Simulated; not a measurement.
Reaction (isomerisation): `[CH3][Ga]([CH3])[NH2]` → `C[N](C)[GaH2]`

Computed with an electronic-structure code on PBE0-D4/def2-TZVP structures; ΔE is electronic, products minus reactants. CCSD(T)/CBS adds triple-zeta CCSD(T) − MP2 to the extrapolated MP2 energy (def2 sets, frozen cores). Functionals use def2-TZVPP. For Ga outer-core shells are correlated without core-valence functions, which leaves a few kJ/mol of doubt a bond. Scalar relativity is left out up to krypton. Each species was taken in one conformer, which may not be the lowest.

| species | CAM-B3LYP energy (Eh) |
| --- | --- |
| `[CH3][Ga]([CH3])[NH2]` | -2060.76797 |
| `C[N](C)[GaH2]` | -2060.72024 |

Question: Work out ΔE.

Answer: ΔE = (-2060.72024) − (-2060.76797) = 0.04773 Eh = +125.3 kJ/mol. CCSD(T)/CBS gives +140.0 kJ/mol.

Question: What do rigid-rotor, harmonic-oscillator terms from PBE0-D4/def2-TZVP frequencies (298.15 K, 1 bar) make of the CCSD(T)/CBS value? (An estimate is asked.)

Answer: The calculation gave: ΔZPE = -3.0 kJ/mol, ΔH = +132.5 kJ/mol, ΔS = -44 J/(mol·K), ΔG = +145.6 kJ/mol. Modes under 50 cm⁻¹ make the entropy rough.

Largest T1 diagnostic among the species: 0.015.

From PBE to PBE0 (25 % exact exchange), in def2-TZVPP and without D4, ΔE moves by +3.6 kJ/mol. The D4 term adds −4.8 kJ/mol with B3LYP and −2.3 kJ/mol with PBE0; it sums over pairs of atoms, weighted by their polarisabilities, and B3LYP, whose exchange is more repulsive, gets the larger term. In def2-TZVPP, CCSD(T) changes the Hartree–Fock value by +8.6 kJ/mol (the triples alone add −0.9 kJ/mol) and MP2 changes it by +17.3 kJ/mol.

B3LYP here is the variant with VWN-RPA as its local correlation; programs differ in this.

Wall-clock times of runs on species here (12 atoms): PBE0-D4/def2-TZVPP single point (2 runs), 3.1 to 3.2 s each; PBE0-D4/def2-TZVP relaxation (2 runs), 25 to 47 s each; PBE0-D4/def2-TZVP vibrational analysis (2 runs), 2.8 to 3 min each; CCSD(T)/def2-TZVPP single point (2 runs), 3.2 to 3.8 min each. They ran on 4 threads of Arm Neoverse V1 (where recorded). Some hosts were shared, so the times are rough. The program was a development build.
